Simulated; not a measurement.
Results of a calculation; reference values are marked as such.
Ionisation ladder of strontium, from Sr I to Sr XXII. Each ion is in the ground configuration listed by NIST, and IE = E(next ion) - E(this ion). Code: a radial shooting solver on a logarithmic mesh with Libxc functionals. Model: scalar-relativistic Kohn-Sham, exchange-only LDA, spin-polarised, spherical densities, point nucleus; open shells are filled with parallel spins first (spin-orbit coupling, left out, can overturn this in heavy ions).

species,configuration,"IE, Delta-SCF (eV)",<r> HOMO (bohr),"IE, NIST (eV)",kind,error (eV)
Sr I,[Kr] 5s2,4.830,4.41,5.695,exp.,-0.865
Sr II,[Kr] 5s1,10.713,3.92,11.030,exp.,-0.317
Sr III,[Kr],41.543,1.55,42.884,exp.,-1.341
Sr IV,[Ar] 3d10 4s2 4p5,54.841,1.50,56.280,semi-emp.,-1.439
Sr V,[Ar] 3d10 4s2 4p4,68.540,1.45,71,semi-emp.,-2.160
Sr VI,[Ar] 3d10 4s2 4p3,87.934,1.40,88,theory,-0.066
Sr VII,[Ar] 3d10 4s2 4p2,103.61,1.36,104,theory,-0.4
Sr VIII,[Ar] 3d10 4s2 4p1,119.52,1.32,121.2,semi-emp.,-1.7
Sr IX,[Ar] 3d10 4s2,157.72,1.20,158.3,semi-emp.,-0.6
Sr X,[Ar] 3d10 4s1,177.96,1.18,177.3,exp.,+0.7
Sr XI,[Ar] 3d10,321.79,0.486,324.1,exp.,-2.3
Sr XII,[Ar] 3d9,363.76,0.474,362,theory,+1.8
Sr XIII,[Ar] 3d8,407.28,0.463,408,theory,-0.7
Sr XIV,[Ar] 3d7,452.24,0.452,454,theory,-1.8
Sr XV,[Ar] 3d6,498.52,0.443,499,theory,-0.5
Sr XVI,[Ar] 3d5,561.06,0.430,562,theory,-0.9
Sr XVII,[Ar] 3d4,611.91,0.421,612,theory,-0.1
Sr XVIII,[Ar] 3d3,664.14,0.413,665,theory,-0.9
Sr XIX,[Ar] 3d2,717.67,0.405,722,theory,-4.3
Sr XX,[Ar] 3d1,772.39,0.398,774,theory,-1.6
Sr XXI,[Ar],934.95,0.432,932,semi-emp.,+2.9
Sr XXII,[Ne] 3s2 3p5,985.51,0.427,982,semi-emp.,+3.4

Reference values: NIST Atomic Spectra Database (exp. = measured, semi-emp. = semi-empirical, theory = theoretical value adopted there). Errors are taken from the NIST values before rounding. The ionisation energy per charge of the ion left behind rises most, in proportion, at Sr III ([Kr]), from 5.357 to 13.848 eV. Against the entries that are not theoretical the mean signed error is -2.6 % and the largest -15.2 %. Open shells are spherical and high-spin; term and fine-structure splittings are not resolved.

Time and hardware: 23 timed runs behind this needed 0.16 to 0.27 s of wall time each (median 0.18 s), on one thread (processor not recorded).
